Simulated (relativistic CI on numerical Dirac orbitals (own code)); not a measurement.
## Line list: Electric-dipole lines, Ts⁹²⁺

These numbers are calculated, not measured: Dirac-Coulomb-Breit CI, KLI orbitals optimised for each configuration, model QED, unscaled Slater integrals (own radial code, finite nucleus).

CI space (outside the closed core [Ne]): 3s2.3p6.3d7, 3s2.3p5.3d8, 3s2.3p4.3d9, 3s.3p6.3d8, 3p6.3d9, 3s2.3p6.3d6.4s, 3s.3p5.3d9, 3s2.3p6.3d6.4p, 3s2.3p6.3d6.4d, 3s2.3p4.3d8.4s, 3s2.3p5.3d7.4s, 3s2.3p6.3d5.4s2, 3s2.3p6.3d6.4f, 3s2.3p4.3d8.4p, 3s2.3p5.3d7.4p, 3s2.3p6.3d6.5s. Levels of other configurations are missing.

```csv
λ vac (nm),Lower,Upper,A (s⁻¹),log gf,S velocity/length
0.21663,3s2.3p6.3d7 4F_9/2 [1],3s2.3p5.3d7.4s 2F°_7/2 [172],1.83e+14,0.01,0.95
0.21695,3s2.3p6.3d7 4F_9/2 [1],3s2.3p5.3d7.4s 4F°_9/2 [170],1.51e+14,0.03,0.96
0.21900,3s2.3p6.3d7 4F_9/2 [1],3s2.3p5.3d7.4s 2G°_9/2 [156],1.82e+14,0.12,0.95
0.21930,3s2.3p6.3d7 2D_5/2 [3],3s2.3p5.3d7.4s 2F°_7/2 [166],2.30e+14,0.12,0.95
0.21941,3s2.3p6.3d7 4F_9/2 [1],3s2.3p5.3d7.4s 4G°_11/2 [147],1.54e+14,0.12,0.96
0.21970,3s2.3p6.3d7 4F_9/2 [1],3s2.3p5.3d7.4s 4G°_11/2 [146],1.67e+14,0.16,0.95
0.23663,3s2.3p6.3d7 4F_9/2 [1],3s2.3p6.3d6.4p 2H°_11/2 [107],1.13e+14,0.06,0.99
0.23668,3s2.3p6.3d7 4F_9/2 [1],3s2.3p6.3d6.4p 4F°_9/2 [106],1.06e+14,-0.05,0.99
0.23697,3s2.3p6.3d7 2H_11/2 [7],3s2.3p6.3d6.4p 2H°_11/2 [195],1.32e+14,0.12,0.99
0.28566,3s2.3p6.3d7 2H_9/2 [15],3s2.3p5.3d8 2F°_7/2 [132],2.66e+14,0.42,0.93
0.28719,3s2.3p6.3d7 4F_9/2 [5],3s2.3p5.3d8 2G°_9/2 [71],1.22e+14,0.18,0.95
0.28760,3s2.3p6.3d7 4F_7/2 [4],3s2.3p5.3d8 4D°_7/2 [70],1.13e+14,0.05,0.95
0.28806,3s2.3p6.3d7 2H_11/2 [7],3s2.3p5.3d8 2G°_9/2 [71],2.71e+14,0.53,0.93
0.28826,3s2.3p6.3d7 2F_7/2 [10],3s2.3p5.3d8 2F°_5/2 [73],2.18e+14,0.21,0.94
0.28970,3s2.3p6.3d7 2H_9/2 [15],3s2.3p5.3d8 2H°_9/2 [130],1.64e+14,0.31,0.94
0.30106,3s2.3p5.3d8 4G°_11/2 [18],3s.3p6.3d8 4F_9/2 [121],2.97e+14,0.61,0.98
0.94292,3s2.3p6.3d7 4F_9/2 [1],3s2.3p5.3d8 2F°_7/2 [24],1.82e+13,0.29,0.81
0.95266,3s2.3p6.3d7 4F_9/2 [5],3s2.3p5.3d8 2G°_7/2 [38],1.45e+13,0.20,0.81
0.95822,3s2.3p6.3d7 2H_11/2 [7],3s2.3p5.3d8 2G°_9/2 [39],1.49e+13,0.31,0.80
0.97981,3s2.3p6.3d7 4F_9/2 [1],3s2.3p5.3d8 4F°_9/2 [22],9.28e+12,0.13,0.85
```

Terms are leading LS components. Brackets give the number of a level in order of energy, since labels repeat. The list gives strong lines, with weight on those to low levels, among the lowest 200 of 2739 levels, so that lines to higher ones, which can be the strongest, are missing. Levels whose partners in the same complex of configurations lie outside the list can be far off, and so can their lines. Rates are taken at the computed energies, electric ones in the length gauge. A velocity-to-length ratio far from 1 marks an uncertain rate.

At this charge energies of transitions that change n are usually good to better than 1 %, and those within a shell (Δn = 0) to a few per cent.

LS names give the leading component of a level, which can be under half, so a name can repeat, a term be missing and a line seem to break the LS rules.

Cost: the calculation behind this took 1.1 s (wall time) on one thread (processor not recorded).
